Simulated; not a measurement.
A made-up structure of CH$_{4}$BOSi (charge -1), closed shell:

O1  (1.921, -1.311, -0.629)
C2  (1.361, -0.494, -0.103)
B3  (0.664, 0.469, 0.510)
Si4  (-0.855, 0.087, -0.112)
H5  (1.020, 1.402, 1.321)
H6  (-1.332, 1.272, -0.899)
H7  (-1.037, -1.162, -1.136)
H8  (-1.742, -0.263, 1.046)
(Å)

It is relaxed with PBE-D4/def2-SVPD and then PBE0-D4/def2-TZVPD. Atoms count as bonded within 1.22 times the sum of their covalent radii (H–H: 0.88 Å). The end point is not checked to be a true minimum.

(1) Does its bonding change? (Judge from chemistry; the calculation decides.)

Results:

(1) By the calculation: No: no bond forms or breaks.

Where it ends: The first stage lowers the energy by 2.05 eV in 8 steps. It ends as CH₄BOSi ([O][C][BH][SiH3]), total charge -1:
```xyz
8
angstrom
O 2.4142 -1.3499 -0.5557
C 1.6896 -0.5484 -0.0762
B 0.7901 0.3981 0.4808
Si -1.0499 0.1354 -0.1147
H 1.1800 1.2490 1.2344
H -1.7162 1.2797 -0.8533
H -1.2116 -1.0229 -1.0627
H -2.0961 -0.1410 0.9473
```

Labels in which every atom is bracketed show which atoms are joined, not bond orders.

For scale, one of the runs: PBE0-D4/def2-TZVPD relaxation, 193 basis functions, launched by `dft run in.yaml --threads 2 --pin off --events-out ev --progress --plain --max-ram 4352MiB`. Hardware: 2 CPU threads of an Arm Neoverse V2, shared host. Wall time about 23 s.
